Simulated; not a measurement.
U12+, configuration [Hg] (the NIST ground configuration).

All-electron calculation, scalar-relativistic Kohn-Sham, LDA (Slater exchange, VWN5 correlation), spin-polarised, spherical densities, finite nucleus; Fermi nuclear charge, rms radius 5.8571 fm. Program: a radial shooting solver on a logarithmic mesh with Libxc functionals.

Energy parts (Ry):
| part | energy |
|---|---|
| total | -55825.0638 |
| kinetic | 65550.7743 |
| electron-nucleus | -140158.3749 |
| Hartree | 19684.8453 |
| exchange-correlation | -902.3085 |

Orbitals (lengths in bohr, moments of r in powers of bohr; r(max) is where P^2 peaks; r(90%) holds 90 % of the orbital's charge):
orbital  occ.  eigenvalue (Ry)  r(90%)  <1/r>      <r>    r(max)
1s          2        -8527.367  0.0253  122.4  0.01367  0.008138
2s          2        -1605.835  0.0896  28.87  0.05736   0.04835
2p          6        -1338.078  0.0874  24.15  0.05341   0.04128
3s          2        -415.6648   0.217  10.65   0.1480    0.1368
3p          6        -341.2877   0.228  9.316   0.1521    0.1395
3d         10        -276.3926   0.214  8.646   0.1384    0.1140
4s          2        -115.9065   0.458  4.651   0.3204    0.3046
4p          6        -91.57106   0.498  4.094   0.3449    0.3254
4d         10        -66.99158   0.529  3.700   0.3578    0.3284
4f         14        -40.93772   0.548  3.360   0.3537    0.2848
5s          2        -36.00500   0.934  2.115   0.6625    0.6311
5p          6        -28.34763    1.05  1.836   0.7414    0.6997
5d         10        -20.18447    1.23  1.552   0.8520    0.7859
6s          2        -15.17044    1.81  1.031    1.302     1.264

The highest occupied level is 6s at -206.40 eV. The density falls to 0.001 e/bohr^3 at r = 2.40 bohr.

Cost: the run behind this took 0.3 s of wall time on one thread (processor not recorded).
